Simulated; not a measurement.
Relaxation of [Cl4HSi2]+ (intended: bonds 4 Cl–Si, 1 H–Si, 1 Si–Si; reference geometry (rough xTB geometry)). Method: PBE/def2-TZVP, restricted.

Input:
```yaml
crystal:
  periodic: [false, false, false]
  atoms:
    - { symbol: Cl, position_ang: [2.1234, -1.9384, -0.1386] }
    - { symbol: Si, position_ang: [1.2858, -0.175, 0.0592] }
    - { symbol: Cl, position_ang: [2.5148, 1.3036, 0.4486] }
    - { symbol: Si, position_ang: [-1.1076, 0.0987, -0.1481] }
    - { symbol: Cl, position_ang: [-1.9453, -0.763, 1.4336] }
    - { symbol: Cl, position_ang: [-1.4483, 2.0558, -0.2545] }
    - { symbol: H, position_ang: [-1.4228, -0.5819, -1.4001] }
basis:
  gaussian: { orbitals: def2-TZVP }
hamiltonian:
  xc: pbe
total_charge: 1
magnetization:
  spin_polarized: false
relax:
  f_tol: 0.004
  max_steps: 150
  escape_saddle: false
```

Output:

```
[...]
relax step   7: F+E_penalty+E_count = -65832.98113582 eV  Δ(F+E_penalty+E_count) = -3.336e-3 eV  max|allowed force component| = 3.406e-2 eV/Å  Δτ_max = 0.0456 Å  (29 SCF iters, accepted)
these checks for a lower state are left out or cut short: starts, cluster_reference, orbital_swaps, neighbouring_geometries, increment
integrals: 0.23 GiB planned
1572 factors; their error is unknown
mean field: 1.12 GiB planned
mean field evaluation 64: about -65832.9815 eV, gradient 2.1e-5 eV
mean field -65832.98147327 eV, -2419.3174459451 hartree, gradient 1.6e-5 eV, S^2 0.000000; 0 other end points of the search recorded, 0 dependent functions left out
the calculation of the forces begins
reference -65832.98151695 eV, -2419.3174475503 hartree; 48, 48 occupied and 180, 180 virtual orbitals, 1572 factors
relax step   8: F+E_penalty+E_count = -65832.98147327 eV  Δ(F+E_penalty+E_count) = -3.374e-4 eV  max|allowed force component| = 2.909e-2 eV/Å  Δτ_max = 0.0131 Å  (28 SCF iters, accepted)
these checks for a lower state are left out or cut short: starts, cluster_reference, orbital_swaps, neighbouring_geometries, increment
integrals: 0.23 GiB planned
1572 factors; their error is unknown
mean field: 1.13 GiB planned
mean field -65832.98194358 eV, -2419.3174632288 hartree, gradient 2.0e-5 eV, S^2 0.000000; 0 other end points of the search recorded, 0 dependent functions left out
the calculation of the forces begins
reference -65832.98198730 eV, -2419.3174648354 hartree; 48, 48 occupied and 180, 180 virtual orbitals, 1572 factors
relax step   9: F+E_penalty+E_count = -65832.98194358 eV  Δ(F+E_penalty+E_count) = -4.703e-4 eV  max|allowed force component| = 1.895e-2 eV/Å  Δτ_max = 0.0358 Å  (27 SCF iters, accepted)
these checks for a lower state are left out or cut short: starts, cluster_reference, orbital_swaps, neighbouring_geometries, increment
integrals: 0.23 GiB planned
1572 factors; their error is unknown
mean field: 1.12 GiB planned
mean field -65832.98238742 eV, -2419.3174795395 hartree, gradient 6.4e-6 eV, S^2 0.000000; 0 other end points of the search recorded, 0 dependent functions left out
the calculation of the forces begins
reference -65832.98243129 eV, -2419.3174811516 hartree; 48, 48 occupied and 180, 180 virtual orbitals, 1572 factors
relax step  10: F+E_penalty+E_count = -65832.98238742 eV  Δ(F+E_penalty+E_count) = -4.438e-4 eV  max|allowed force component| = 4.285e-2 eV/Å  Δτ_max = 0.0749 Å  (29 SCF iters, accepted)
these checks for a lower state are left out or cut short: starts, cluster_reference, orbital_swaps, neighbouring_geometries, increment
integrals: 0.23 GiB planned
1572 factors; their error is unknown
mean field: 1.13 GiB planned
mean field -65832.98256593 eV, -2419.3174860996 hartree, gradient 1.6e-5 eV, S^2 0.000000; 0 other end points of the search recorded, 0 dependent functions left out
the calculation of the forces begins
reference -65832.98260986 eV, -2419.3174877141 hartree; 48, 48 occupied and 180, 180 virtual orbitals, 1572 factors
relax step  11: F+E_penalty+E_count = -65832.98256593 eV  Δ(F+E_penalty+E_count) = -1.785e-4 eV  max|allowed force component| = 4.029e-2 eV/Å  Δτ_max = 0.0282 Å  (28 SCF iters, accepted)
these checks for a lower state are left out or cut short: starts, cluster_reference, orbital_swaps, neighbouring_geometries, increment
integrals: 0.23 GiB planned
1572 factors; their error is unknown
mean field: 1.13 GiB planned
mean field -65832.98281722 eV, -2419.3174953346 hartree, gradient 1.7e-5 eV, S^2 0.000000; 0 other end points of the search recorded, 0 dependent functions left out
the calculation of the forces begins
reference -65832.98286121 eV, -2419.3174969510 hartree; 48, 48 occupied and 180, 180 virtual orbitals, 1572 factors
relax step  12: F+E_penalty+E_count = -65832.98281722 eV  Δ(F+E_penalty+E_count) = -2.513e-4 eV  max|allowed force component| = 3.259e-2 eV/Å  Δτ_max = 0.0246 Å  (28 SCF iters, accepted)
these checks for a lower state are left out or cut short: starts, cluster_reference, orbital_swaps, neighbouring_geometries, increment
integrals: 0.23 GiB planned
1572 factors; their error is unknown
mean field: 1.12 GiB planned
mean field evaluation 96: about -65832.9936 eV, gradient 1.7e0 eV
mean field -65832.98300615 eV, -2419.3175022773 hartree, gradient 2.1e-5 eV, S^2 0.000000; 0 other end points of the search recorded, 0 dependent functions left out
the calculation of the forces begins
reference -65832.98305022 eV, -2419.3175038971 hartree; 48, 48 occupied and 180, 180 virtual orbitals, 1572 factors
relax step  13: F+E_penalty+E_count = -65832.98300615 eV  Δ(F+E_penalty+E_count) = -1.889e-4 eV  max|allowed force component| = 2.494e-2 eV/Å  Δτ_max = 0.0399 Å  (27 SCF iters, accepted)
these checks for a lower state are left out or cut short: starts, cluster_reference, orbital_swaps, neighbouring_geometries, increment
integrals: 0.23 GiB planned
1572 factors; their error is unknown
mean field: 1.12 GiB planned
mean field -65832.98307780 eV, -2419.3175049107 hartree, gradient 1.8e-5 eV, S^2 0.000000; 0 other end points of the search recorded, 0 dependent functions left out
the calculation of the forces begins
reference -65832.98312194 eV, -2419.3175065328 hartree; 48, 48 occupied and 180, 180 virtual orbitals, 1572 factors
relax step  14: F+E_penalty+E_count = -65832.98307780 eV  Δ(F+E_penalty+E_count) = -7.166e-5 eV  max|allowed force component| = 1.489e-2 eV/Å  Δτ_max = 0.0288 Å  (27 SCF iters, accepted)
these checks for a lower state are left out or cut short: starts, cluster_reference, orbital_swaps, neighbouring_geometries, increment
integrals: 0.23 GiB planned
1572 factors; their error is unknown
mean field: 1.12 GiB planned
mean field -65832.98312966 eV, -2419.3175068163 hartree, gradient 1.8e-5 eV, S^2 0.000000; 0 other end points of the search recorded, 0 dependent functions left out
the calculation of the forces begins
reference -65832.98317387 eV, -2419.3175084410 hartree; 48, 48 occupied and 180, 180 virtual orbitals, 1572 factors
relax step  15: F+E_penalty+E_count = -65832.98312966 eV  Δ(F+E_penalty+E_count) = -5.185e-5 eV  max|allowed force component| = 1.098e-2 eV/Å  Δτ_max = 0.0322 Å  (27 SCF iters, accepted)
these checks for a lower state are left out or cut short: starts, cluster_reference, orbital_swaps, neighbouring_geometries, increment
integrals: 0.23 GiB planned
1572 factors; their error is unknown
mean field: 1.12 GiB planned
mean field -65832.98315555 eV, -2419.3175077676 hartree, gradient 1.8e-5 eV, S^2 0.000000; 0 other end points of the search recorded, 0 dependent functions left out
the calculation of the forces begins
reference -65832.98319979 eV, -2419.3175093934 hartree; 48, 48 occupied and 180, 180 virtual orbitals, 1572 factors
relax step  16: F+E_penalty+E_count = -65832.98315555 eV  Δ(F+E_penalty+E_count) = -2.589e-5 eV  max|allowed force component| = 7.342e-3 eV/Å  Δτ_max = 0.0189 Å  (28 SCF iters, accepted)
these checks for a lower state are left out or cut short: starts, cluster_reference, orbital_swaps, neighbouring_geometries, increment
integrals: 0.23 GiB planned
1572 factors; their error is unknown
mean field: 1.12 GiB planned
mean field evaluation 128: about -65832.9832 eV, gradient 9.7e-5 eV
mean field -65832.98316316 eV, -2419.3175080474 hartree, gradient 1.8e-5 eV, S^2 0.000000; 0 other end points of the search recorded, 0 dependent functions left out
the calculation of the forces begins
reference -65832.98320742 eV, -2419.3175096739 hartree; 48, 48 occupied and 180, 180 virtual orbitals, 1572 factors
relax step  17: F+E_penalty+E_count = -65832.98316316 eV  Δ(F+E_penalty+E_count) = -7.615e-6 eV  max|allowed force component| = 2.860e-3 eV/Å  Δτ_max = 0.0139 Å  (28 SCF iters, accepted)
integrals: 0.23 GiB planned
1572 factors; their error is unknown
mean field: 1.12 GiB planned
mean field -65832.98316316 eV, -2419.3175080474 hartree, gradient 1.8e-5 eV, S^2 0.000000; 1 other end points of the search recorded, 0 dependent functions left out
the calculation of the forces begins
reference -65832.98320742 eV, -2419.3175096739 hartree; 48, 48 occupied and 180, 180 virtual orbitals, 1572 factors
Total energy: -65832.98320742 eV, -2419.3175096739 hartree
Atom 0 at     2.224755    -1.807902    -0.611581 Å, force     0.000377    -0.001046     0.000198 eV/Å
Atom 1 at     1.248405    -0.192825     0.034351 Å, force     0.002182     0.001972    -0.001446 eV/Å
Atom 2 at     2.354265     1.126349     1.038324 Å, force    -0.002371    -0.001665    -0.000794 eV/Å
Atom 3 at    -1.133975     0.099563    -0.204305 Å, force     0.000128    -0.000742     0.002860 eV/Å
Atom 4 at    -1.727780    -0.459874     1.651788 Å, force    -0.000936     0.000314     0.000028 eV/Å
Atom 5 at    -1.378988     2.054495    -0.634003 Å, force    -0.000438     0.001163    -0.000378 eV/Å
Atom 6 at    -1.586681    -0.820007    -1.274475 Å, force     0.001058     0.000004    -0.000468 eV/Å
Dipole moment:     0.263458    -0.228575    -0.230576 e Å
```

Vibrations at the relaxed geometry, end of the output:

```
the calculation of the forces begins
reference -65832.98319165 eV, -2419.3175090945 hartree; 48, 48 occupied and 180, 180 virtual orbitals, 1572 factors
Total energy: -65832.98322228 eV, -2419.3175102200 hartree
Atom 0 at     2.224755    -1.807902    -0.611580 Å, force     0.000338    -0.001080     0.000169 eV/Å
Atom 1 at     1.248405    -0.192825     0.034351 Å, force     0.002230     0.001976    -0.001467 eV/Å
Atom 2 at     2.354265     1.126349     1.038323 Å, force    -0.002361    -0.001647    -0.000780 eV/Å
Atom 3 at    -1.133976     0.099563    -0.204305 Å, force     0.000097    -0.000780     0.003027 eV/Å
Atom 4 at    -1.727780    -0.459874     1.651788 Å, force    -0.000949     0.000317    -0.000098 eV/Å
Atom 5 at    -1.378988     2.054495    -0.634003 Å, force    -0.000474     0.001243    -0.000415 eV/Å
Atom 6 at    -1.586681    -0.820007    -1.274475 Å, force     0.001118    -0.000029    -0.000436 eV/Å
Dipole moment:     0.263458    -0.228574    -0.230576 e Å
Vibrations: 8.22 42.25 60.66 117.64 178.20 198.88 215.39 324.49 518.25 597.22 620.09 660.44 686.69 739.28 2229.38 cm⁻¹, zero-point energy 0.446162 eV
```

Outcome: the intended bonds are there; very flat minimum (lowest mode 8 cm⁻¹; its symmetry is not resolved). Bonds are judged by distance (1.2 times the sum of covalent radii, 1.32 for bridging hydrogen, 1.5 where pieces are held stiffly; atoms across a flat four-ring of two O, N, S or halogen bridges, and doubly bridged s-block atoms, are not joined).
